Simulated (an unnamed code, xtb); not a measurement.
Gas-phase reaction in SMILES: FC1(F)C=CO1 + 7 [H][H] (H2) → 3 C (CH4) + 2 F (HF) + O (H2O)
Each molecule is optimised on its own at B3LYP-D3(BJ)/def2-TZVP (unnamed code), one conformer each, not searched for the lowest.

Wanted: energy of full hydrogenation (electronic energy difference), in kJ/mol. Correlated levels leave the core frozen unless marked. No spin-orbit coupling. No relativistic terms. Basis-set limits of correlation are two-point, X^-3; Hartree-Fock from the larger set. [CCSD(T)-MP2]/basis is that difference in the basis named.

| level | program | energy of full hydrogenation (kJ/mol) |
|---|---|---|
| GFN2-xTB | xtb | -679.6 |

Task: Predict the RI-MP2/CBS(aug-cc-pVTZ,aug-cc-pVQZ)+[CCSD(T)-MP2]/aug-cc-pVTZ result (unnamed code).

Result: -753.7 kJ/mol
